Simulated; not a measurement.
Results of a calculation; reference values are marked as such.
Cf56+, 42 electrons, occupied as [Ar] 3d10 4s1 4p6 4d6 5p1 (not the ground configuration).

Level of theory: Dirac Kohn-Sham, B86b exchange with PBE correlation, spin-unpolarised, spherical densities, point nucleus; open shells fill j = l - 1/2 first (a radial shooting solver on a logarithmic mesh with Libxc functionals).

Energy parts (eV):
total: -834267.18
kinetic: 1082736.32
electron-nucleus: -2066289.43
Hartree: 160516.06
exchange-correlation: -11230.13

Orbitals (lengths in bohr, moments of r in powers of bohr; <r^-3> diverges for s and p1/2):
1s1/2: occ. 2; eigenvalue (eV) -138547.2; <1/r> 139.0; <r> 0.01236; <r^4> 1.380e-07
2s1/2: occ. 2; eigenvalue (eV) -28996.04; <1/r> 35.65; <r> 0.05104; <r^4> 0.00001807
2p1/2: occ. 2; eigenvalue (eV) -28108.61; <1/r> 35.46; <r> 0.04097; <r^4> 0.00001015
2p3/2: occ. 4; eigenvalue (eV) -22830.34; <1/r> 24.54; <r^-3> 44620; <r> 0.05205; <r^4> 0.00002148
3s1/2: occ. 2; eigenvalue (eV) -9661.547; <1/r> 12.99; <r> 0.1322; <r^4> 0.0006144
3p1/2: occ. 2; eigenvalue (eV) -9270.674; <1/r> 12.85; <r> 0.1237; <r^4> 0.0005135
3p3/2: occ. 4; eigenvalue (eV) -8003.672; <1/r> 9.961; <r^-3> 11730; <r> 0.1426; <r^4> 0.0008653
3d3/2: occ. 4; eigenvalue (eV) -7421.560; <1/r> 9.834; <r^-3> 2096; <r> 0.1224; <r^4> 0.0005308
3d5/2: occ. 6; eigenvalue (eV) -7173.050; <1/r> 9.297; <r^-3> 1554; <r> 0.1279; <r^4> 0.0006125
4s1/2: occ. 1; eigenvalue (eV) -4421.247; <1/r> 6.058; <r> 0.2681; <r^4> 0.009214
4p1/2: occ. 2; eigenvalue (eV) -4245.917; <1/r> 5.960; <r> 0.2633; <r^4> 0.008871
4p3/2: occ. 4; eigenvalue (eV) -3829.885; <1/r> 4.959; <r^-3> 4017; <r> 0.2917; <r^4> 0.01313
4d3/2: occ. 4; eigenvalue (eV) -3570.321; <1/r> 4.835; <r^-3> 718.9; <r> 0.2787; <r^4> 0.01163
4d5/2: occ. 2; eigenvalue (eV) -3488.330; <1/r> 4.645; <r^-3> 523.4; <r> 0.2862; <r^4> 0.01282
4f5/2: occ. 0; eigenvalue (eV) -3187.050; <1/r> 4.456; <r^-3> 146.7; <r> 0.2574; <r^4> 0.008647
4f7/2: occ. 0; eigenvalue (eV) -3160.827; <1/r> 4.386; <r^-3> 137.1; <r> 0.2608; <r^4> 0.009027
5s1/2: occ. 0; eigenvalue (eV) -2508.759; <1/r> 3.402; <r> 0.4628; <r^4> 0.07709
5p1/2: occ. 1; eigenvalue (eV) -2423.919; <1/r> 3.346; <r> 0.4624; <r^4> 0.07832
5p3/2: occ. 0; eigenvalue (eV) -2244.970; <1/r> 2.911; <r^-3> 1771; <r> 0.5000; <r^4> 0.1062
5d3/2: occ. 0; eigenvalue (eV) -2118.953; <1/r> 2.837; <r^-3> 321.6; <r> 0.4951; <r^4> 0.1057
5d5/2: occ. 0; eigenvalue (eV) -2082.653; <1/r> 2.752; <r^-3> 233.4; <r> 0.5047; <r^4> 0.1137
6p1/2: occ. 0; eigenvalue (eV) -1575.005; <1/r> 2.158; <r> 0.7143; <r^4> 0.4317
6p3/2: occ. 0; eigenvalue (eV) -1480.316; <1/r> 1.930; <r^-3> 951.0; <r> 0.7602; <r^4> 0.5519

The highest occupied level is 5p1/2 at -2423.9 eV. The configuration is held as typed, so some empty levels lie below it. Summed over all electrons, <r^2> = 1.789 bohr^2, which gives a Langevin (diamagnetic) susceptibility term of -1.42 x 10^-6 cm^3/mol.

Run time: the calculation behind this took 0.18 s (wall time) on one thread (processor not recorded).
